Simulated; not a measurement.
Reactions of C₁₀H₁₉N, SMILES `CCCCCCCCCC#N`.

Isolated molecules relaxed with PBE0-D4/def2-TZVP; ΔE leaves out vibrations. CCSD(T)/CBS adds triple-zeta CCSD(T) − MP2 to the extrapolated MP2 energy (def2 sets, frozen cores). This one scheme is used for every species. For Ge outer-core shells are correlated without core-valence functions, which leaves a few kJ/mol of doubt a bond. Scalar relativity is left out up to krypton. Each species was taken in one conformer, which may not be the lowest.

```tsv
reaction	MP2/CBS(def2) (kJ/mol)
`CCCCCCCCCC#N` + propane → `CCCCCCCCCCC` + acetonitrile	-14
`CCCCCCCCCC#N` + `BN[SiH3]` → `BN([SiH3])CC` + `CCCCCCCC#N`	11
`CCCCCCCCCC#N` + CH₃OH → `COCC#N` + `CCCCCCCC`	40
`CCCCCCCCCC#N` + HCl → `CCCCCCl` + `CCCCC#N`	-3
`CCCCCCCCCC#N` + `C=CCC` → `C=CCCCCCCCC` + `CCCC#N`	-4
`CCCCCCCCCC#N` + H₂O → `N#CCCO` + `CCCCCCC`	46
`CCCCCCCCCC#N` + CH₃SH → `CCCCCCCCCCS` + `C#N`	17
`CCCCCCCCCC#N` + `C=N` → `C=NCC` + `CCCCCCCC#N`	-9
`CCCCCCCCCC#N` + ethanol → `CCOCC#N` + `CCCCCCCC`	43
`CCCCCCCCCC#N` + `C[CH2][GeH3]` → `C[CH]([GeH3])C#N` + `CCCCCCCCC`	-10
```

(1) Give the CCSD(T)/CBS values in the same order. (An estimate is asked.)

Largest T1 diagnostic: 0.014, for `C#N`.

## Answers

(1) The calculation gave: -15, 8, 34, -4, -4, 38, 15, -10, 37, -9 kJ/mol.

Wall times of runs on species here: PBE0-D4/def2-TZVP vibrational analysis (18 runs), 0.8 s to 7.2 min each. They ran on 2 to 4 threads of various AMD EPYC, Arm Neoverse and Intel Xeon processors (where recorded), plus one NVIDIA H100 GPU for one of the runs. Some shared hosts and GPUs; development build.
